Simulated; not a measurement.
Final energies of InH in kcal/mol relative to the state "singlet", each level at its own relaxed geometry (unnamed code in def2-TZVP with def2 ECPs; correlated levels with the program's default frozen cores; open shells unrestricted; singlets unrestricted at PBE, unrestricted at r2SCAN, unrestricted at B3LYP (VWN5), unrestricted at PBE0, unrestricted at CCSD(T)). Multiplicity 5 is not shown (unconverged, doubtful, dissociated or too high). A few starts can't show that the lowest structure is among them.

The multiplicity alone is fixed; the levels may sit in different spatial states of the open shells.

CCSD(T) started from a stationary point reached with PBE0/def2-TZVP with def2 ECPs, and so inherits that basin.

The structure taken as zero, at frozen-core CCSD(T)/def2-TZVP with def2 ECPs:

```xyz
2

In     0.5091     0.1741    -0.7431
H     -0.5091    -0.1741     0.7431
```
Charge 0, spin multiplicity 1.

```json
[
 {"state": "triplet", "ends at CCSD(T) as": "bonds of the start (C∞v)", "PBE": "47.8", "r2SCAN": "43.6", "B3LYP (VWN5)": "49.9", "PBE0": "45.8", "CCSD(T)": "47.0"},
 {"state": "singlet", "ends at CCSD(T) as": "bonds of the start (C∞v)", "PBE": "0.0", "r2SCAN": "0.0", "B3LYP (VWN5)": "0.0", "PBE0": "0.0", "CCSD(T)": "0.0"}
]
```

Frozen orbitals beyond the core potentials: 4. Spin–orbit coupling is left out, which matters for heavy atoms.
